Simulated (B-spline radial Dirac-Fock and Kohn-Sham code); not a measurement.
# Diagram lines of No⁶¹⁺

System: nobelium as No⁶¹⁺, 1s2 2s2 2p6 3s2 3p6 3d10 4s2 4p6 4d5.

Input of the calculation (task.json; shells as n, l, electrons):

```json
{"items": [{
  "Z": 102,
  "q": 61,
  "cfg": [[1, 0, 2], [2, 0, 2], [2, 1, 6], [3, 0, 2], [3, 1, 6], [3, 2, 10], [4, 0, 2], [4, 1, 6], [4, 2, 5]],
  "A": 259,
  "rrms": 5.8989,
  "do": ["binding"]
}]}
```

Run with: `python xray_run.py task.json out`

Calculated with a radial finite-basis atomic code, using relaxed Dirac-Fock hole states (ΔSCF) with Breit and QED corrections and a finite nucleus. A line energy is the difference of two single-hole energies; the list is a selection of electric-dipole transitions between resolved j subshells. Electron correlation is not included.

| line | energy (eV) | wavelength (Å) |
| --- | --- | --- |
| Kβ2' (K-N3) | 148356.1 | 0.083572 |
| Kβ2'' (K-N2) | 147835.7 | 0.083866 |
| Kβ1 (K-M3) | 143650.1 | 0.086310 |
| Kβ3 (K-M2) | 142078.2 | 0.087265 |
| Kα1 (K-L3) | 127364.9 | 0.097346 |
| Kα2 (K-L2) | 120952.6 | 0.10251 |
| Lγ3 (L1-N3) | 28373.5 | 0.43697 |
| Lγ2 (L1-N2) | 27853.1 | 0.44514 |
| Lγ5 (L2-N1) | 26678.4 | 0.46474 |
| Lβ3 (L1-M3) | 23667.5 | 0.52386 |
| Lβ1 (L2-M4) | 23343.1 | 0.53114 |
| Lβ4 (L1-M2) | 22095.6 | 0.56113 |
| Lη (L2-M1) | 20693.1 | 0.59916 |
| Lβ6 (L3-N1) | 20266.0 | 0.61178 |
| Lα1 (L3-M5) | 17226.8 | 0.71972 |
| Lα2 (L3-M4) | 16930.8 | 0.73230 |
| Lℓ (L3-M1) | 14280.7 | 0.86819 |
| Mζ1 (M5-N3) | 3764.3 | 3.2937 |
| Mζ2 (M4-N2) | 3540.0 | 3.5024 |
